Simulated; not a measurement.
Np XXXI, 63 electrons, occupied as [Kr] 4d10 4f14 5s2 5p1 (the NIST ground configuration).

All-electron calculation, scalar-relativistic Kohn-Sham, PBEsol, spin-polarised, spherical densities, finite nucleus; open shells are filled with parallel spins first (spin-orbit coupling, left out, can overturn this in heavy ions); Fermi nuclear charge, rms radius 5.7436 fm. Program: a radial shooting solver on a logarithmic mesh with Libxc functionals.

Energy parts (Ry):
part                        energy
total                  -56690.0523
kinetic                 67000.8065
electron-nucleus      -139728.0493
Hartree                 16918.9079
exchange-correlation     -881.7173

Orbitals (lengths in bohr, moments of r in powers of bohr):
orbital  occ.  eigenvalue (Ry)       <r^4>
1s up       1        -8809.567   1.852e-07
1s down     1        -8809.540   1.852e-07
2s up       1        -1705.591  0.00002519
2s down     1        -1705.576  0.00002519
2p up       3        -1423.881  0.00002313
2p down     3        -1423.860  0.00002313
3s up       1        -477.9011   0.0008837
3s down     1        -477.8842   0.0008837
3p up       3        -399.7888    0.001059
3p down     3        -399.7703    0.001059
3d up       5        -333.0949   0.0008152
3d down     5        -333.0770   0.0008152
4s up       1        -166.4908     0.01723
4s down     1        -166.4608     0.01722
4p up       3        -140.7001     0.02357
4p down     3        -140.6658     0.02352
4d up       5        -115.1779     0.02835
4d down     5        -115.1376     0.02827
4f up       7        -88.43067     0.02854
4f down     7        -88.38788     0.02838
5s up       1        -78.39919      0.2213
5s down     1        -78.18077      0.2209
5p up       1        -68.99069      0.3072
5p down     0        -68.75591      0.3073
5d up       0        -58.92295      0.4198
5d down     0        -58.69017      0.4209
6s up       0        -46.17339       1.610
6s down     0        -46.03510       1.614

The highest occupied level is 5p up at -938.67 eV. For comparison, the ionisation energy in NIST's Atomic Spectra Database is 1020 eV (theoretical). In exact Kohn-Sham theory the highest level is minus the ionisation energy; the functional's error, spin-orbit coupling or QED terms that a run lacks, the filling of open shells and the uncertainty of a tabulated value can all part the two. The density falls to 0.001 e/bohr^3 at r = 1.36 bohr. The spin density at the nucleus is -45.26 e/bohr^3 (1s -13.26, 2s 3.89, 3s 4.31, 4s -1.25, 5s -38.95). The electron density at the nucleus is 7.459e+06 e/bohr^3 (large components only). Summed over all electrons, <r^2> = 5.904 bohr^2, which gives a Langevin (diamagnetic) susceptibility term of -4.68 x 10^-6 cm^3/mol.

Run time: the run behind this took 0.24 s on one thread (processor not recorded).
